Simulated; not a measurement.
**Ligand exchange: C3H8 + In(CH3)(NH2)2 → C2H7N + In(CH3)2(NH2)**

Species: C3H8 (propane) `CCC`, singlet; In(CH3)(NH2)2, singlet; C2H7N (ethanamine) `CCN`, singlet; In(CH3)2(NH2), singlet. The partners trade CH3 for NH2: C–CH3 and In–NH2 bonds give way to C–NH2 and In–CH3.

Shapes, held fixed at every level: PBE0-D4/def2-TZVP. Flexible molecules stand in one conformer, not always the lowest. Programs: an electronic-structure code. The zero-point and thermal change to 298 K, harmonic and unscaled (PBE0-D4/def2-TZVP), is -0.2 kJ/mol.

(1) Estimate ΔH(298 K) of this reaction.

Answers

(1) The highest level, CCSD(T)/def2-TZVPP, gives ΔH(298 K) = +57.1 kJ/mol; the levels span +50.4 to +60.0. The column of differences is taken from that level and isn't an error. No measured value is set beside it here. For atoms past krypton def2 sets carry core potentials with scalar relativity. Outer-core shells of In are correlated in most correlated rows, in sets that cover them unevenly. Core time is wall time times threads, on shared x86 and Arm servers, and rough.

| level | kind | ΔH(298 K) (kJ/mol) | less CCSD(T)/def2-TZVPP | core time (sum over the molecules) |
| --- | --- | --- | --- | --- |
| SPW92/def2-TZVPP | LDA | +50.4 | -6.7 | 16 s |
| PBE-D4/def2-TZVPP | GGA | +52.4 | -4.7 | 32 s |
| r2SCAN-D4/def2-TZVPP | meta-GGA | +56.9 | -0.2 | 64 s |
| BHLYP-D4/def2-TZVPP | global hybrid | +57.4 | +0.3 | 38 s |
| wB97M-V/def2-TZVPP | range-separated hybrid | +55.2 | -1.9 | 2.4 min |
| MP2/def2-TZVPP | perturbation theory | +60.0 | +2.9 | – |
| CCSD(T)/def2-TZVPP | coupled cluster or CI | +57.1 | 0.0 | 63 min |

Time and hardware: 28 timed runs behind this (inputs of 10 to 12 atoms) took 0.65 s to 11 min of wall time each (median 4.7 s), on 2 to 4 threads of Arm Neoverse V2 (where recorded). Of these: PBE-D4/def2-TZVPP single point (4 runs), 1.2 to 3.9 s each; CCSD(T)/def2-TZVPP single point (4 runs), 19 s to 11 min each. Each time covers all that its run computed. Some hosts were shared with other jobs. The program was a development build.
